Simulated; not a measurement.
Bh2+, configuration [Rn] 5f14 6d4 7s1 (the NIST ground configuration).

All-electron calculation, Dirac Kohn-Sham, LDA (Slater exchange, Perdew-Wang correlation), spin-unpolarised, spherical densities, point nucleus; open shells fill j = l - 1/2 first. Program: a radial shooting solver on a logarithmic mesh with Libxc functionals.

Energy parts (eV):
total: -1139177.01
kinetic: 1573516.91
electron-nucleus: -3106163.26
Hartree: 410374.06
exchange-correlation: -16904.73

Orbitals (lengths in bohr, moments of r in powers of bohr; <r^-3> diverges for s and p1/2):
orbital,occ.,eigenvalue (eV),<r^4>,<r^-3>,<r^2>,small-component weight
1s1/2,2,-170060.5,8.201e-08,-,0.0001636,1.85e-01
2s1/2,2,-33813.35,0.00001019,-,0.002348,4.51e-02
2p1/2,2,-32722.56,5.518e-06,-,0.001553,4.52e-02
2p3/2,4,-24311.18,0.00001447,62040,0.002706,3.52e-02
3s1/2,2,-8943.290,0.0003654,-,0.01543,1.57e-02
3p1/2,2,-8455.848,0.0003012,-,0.01363,1.57e-02
3p3/2,4,-6442.571,0.0006040,16480,0.01963,1.27e-02
3d3/2,4,-5734.506,0.0003672,2978,0.01444,1.26e-02
3d5/2,6,-5372.459,0.0004405,2062,0.01598,1.20e-02
4s1/2,2,-2492.714,0.006962,-,0.06975,6.04e-03
4p1/2,2,-2265.721,0.006841,-,0.06834,5.93e-03
4p3/2,4,-1702.633,0.01254,4716,0.09310,4.78e-03
4d3/2,4,-1363.530,0.01210,826.6,0.08917,4.56e-03
4d5/2,6,-1268.753,0.01407,552.9,0.09637,4.31e-03
4f5/2,6,-822.0550,0.01205,147.9,0.08414,3.96e-03
4f7/2,8,-794.7266,0.01293,135.2,0.08735,3.86e-03
5s1/2,2,-625.1703,0.1054,-,0.2751,2.22e-03
5p1/2,2,-528.0669,0.1184,-,0.2894,2.10e-03
5p3/2,4,-372.3661,0.2195,1294,0.3937,1.64e-03
5d3/2,4,-235.2202,0.3094,200.5,0.4570,1.41e-03
5d5/2,6,-212.7935,0.3662,131.0,0.4966,1.31e-03
6s1/2,2,-115.5760,2.166,-,1.235,5.93e-04
6p1/2,2,-83.8118,3.155,-,1.470,4.99e-04
6p3/2,4,-55.8246,7.116,215.3,2.192,3.35e-04
5f5/2,6,-55.6939,1.149,23.11,0.7976,8.57e-04
5f7/2,8,-51.6015,1.297,20.57,0.8430,8.18e-04
7s1/2,1,-22.8841,79.36,-,7.415,9.77e-05
6d3/2,4,-22.5298,29.78,18.26,4.243,1.70e-04
6d5/2,0,-20.5705,38.10,11.16,4.800,1.48e-04

The highest occupied level is 6d3/2 at -22.530 eV. The density falls to 0.001 e/bohr^3 at r = 4.01 bohr.

Timing: the run behind this took 0.26 s of wall time on one thread (processor not recorded).
